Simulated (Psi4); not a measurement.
Someone meant to run HF/6-31G** (Psi4) on C2H3O2, doublet, geometry from GFN2-xTB.

Input for Psi4:
```
memory 2 GB

molecule mol {
0 4
  C    -0.933878   -0.065412    0.013184
  O    -0.952587   -1.261701    0.004908
  O    -0.028036    0.834302    0.006372
  C     1.384468    0.450471   -0.017018
  H     1.943523    1.381171   -0.018539
  H     1.612003   -0.142538    0.867617
  H     1.585926   -0.129789   -0.916310
}

set basis 6-31g**
set reference uhf

energy('scf')
print_variables()
```

What the program printed (banner, timings and long lists left out):

```
   => Loading Basis Set <=

    Name: 6-31G**
    Role: ORBITAL
    Keyword: BASIS

         ---------------------------------------------------------
                                   SCF
               by Justin Turney, Rob Parrish, Andy Simmonett
                          and Daniel G. A. Smith
                              UHF Reference
         ---------------------------------------------------------

  ==> Geometry <==

    Molecular point group: c1
    Full point group: C1

    Geometry (in Angstrom), charge = 0, multiplicity = 4:

       Center              X                  Y                   Z               Mass
    ------------   -----------------  -----------------  -----------------  -----------------
         C           -0.847520911734    -0.046806334959     0.012054482765    12.000000000000
         O           -0.866229911734    -1.243095334959     0.003778482765    15.994914619570
         O            0.058321088266     0.852907665041     0.005242482765    15.994914619570
         C            1.470825088266     0.469076665041    -0.018147517235    12.000000000000
         H            2.029880088266     1.399776665041    -0.019668517235     1.007825032230
         H            1.698360088266    -0.123932334959     0.866487482765     1.007825032230
         H            1.672283088266    -0.111183334959    -0.917439517235     1.007825032230

  Running in c1 symmetry.

  Rotational constants: A =      0.83751  B =      0.20909  C =      0.17282 [cm^-1]
  Rotational constants: A =  25107.88069  B =   6268.43819  C =   5181.09209 [MHz]
  Nuclear repulsion =  113.121572950387645

  Charge       = 0
  Multiplicity = 4
  Electrons    = 31
  Nalpha       = 17
  Nbeta        = 14

  ==> Algorithm <==

  SCF Algorithm Type is DF.
  DIIS enabled.
  MOM disabled.
  Fractional occupation disabled.
  Guess Type is SAD.
  Energy threshold   = 1.00e-06
  Density threshold  = 1.00e-06
  Integral threshold = 1.00e-12

  ==> Primary Basis <==

  Basis Set: 6-31G**
    Blend: 6-31G**
    Number of shells: 33
    Number of basis functions: 75
    Number of Cartesian functions: 75
    Spherical Harmonics?: false
    Max angular momentum: 2

   => Loading Basis Set <=

    Name: (6-31G** AUX)
    Role: JKFIT
    Keyword: DF_BASIS_SCF

  ==> Integral Setup <==

  SCF_SUBTYPE=INCORE selected. In-core MEM_DF algorithm will be used.
  Using in-core AOs.

  ==> MemDFJK: Density-Fitted J/K Matrices <==

    J tasked:                   Yes
[...]
   @DF-UHF iter  14:  -226.95751600642751   -1.90047e-07   1.66887e-06 DIIS
   @DF-UHF iter  15:  -226.95751602945199   -2.30245e-08   9.51657e-07 DIIS
  Energy and wave function converged.

  ==> Post-Iterations <==

   @Spin Contamination Metric:   1.488169330E-02
   @S^2 Expected:                3.750000000E+00
   @S^2 Observed:                3.764881693E+00
   @S   Expected:                1.500000000E+00
   @S   Observed:                1.500000000E+00

    Orbital Energies [Eh]
    ---------------------

    Alpha Occupied:

[...]
    Alpha Virtual:

[...]
      75A      4.843885

    Beta Occupied:

[...]
    Beta Virtual:

[...]
      75A      4.851620

    Final Occupation by Irrep:
              A
    DOCC [    14 ]
    SOCC [     3 ]
    NA   [    17 ]
    NB   [    14 ]

  @DF-UHF Final Energy:  -226.95751602945199

   => Energetics <=

    Nuclear Repulsion Energy =            113.1215729503876446
    One-Electron Energy =                -534.2946231306297022
    Two-Electron Energy =                 194.2155341507900630
    Total Energy =                       -226.9575160294519947

  UHF NO Occupations:
  HONO-2 :   15  A 1.0000000
  HONO-1 :   16  A 1.0000000
  HONO-0 :   17  A 1.0000000
  LUNO+0 :   18  A 0.0022519
  LUNO+1 :   19  A 0.0020074
  LUNO+2 :   20  A 0.0018477
  LUNO+3 :   21  A 0.0006244

Computation Completed

Properties will be evaluated at   0.000000,   0.000000,   0.000000 [a0]

Properties computed using the SCF density matrix

 Multipole Moments:

 ------------------------------------------------------------------------------------
     Multipole            Electronic (a.u.)      Nuclear  (a.u.)        Total (a.u.)
 ------------------------------------------------------------------------------------

 L = 1.  Multiply by 2.5417464519 to convert [e a0] to [Debye]
 Dipole X            :         -4.0956810            5.0589437            0.9632628
 Dipole Y            :         -1.2147693            1.0899593           -0.1248100
 Dipole Z            :          0.0511894           -0.0661613           -0.0149719
 Magnitude           :                                                    0.9714303

 ------------------------------------------------------------------------------------

  Variable Map:
  ----------------------------------------------------------------------------
[...]
  Array Variable Map:
  ----------------------------------------------------------------------------
[...]
[...]
```

Q: Why isn't this the intended calculation, and what should change?

A: The multiplicity was typed as 4. The run ends without an error, but with the wrong result: -226.95752 Eh against -227.15685 Eh for the correct input (125.1 kcal/mol). Signs: <S^2> 3.76 in place of 0.76. Mend: 0 2.
```diff
 molecule mol {
-0 4
+0 2
```
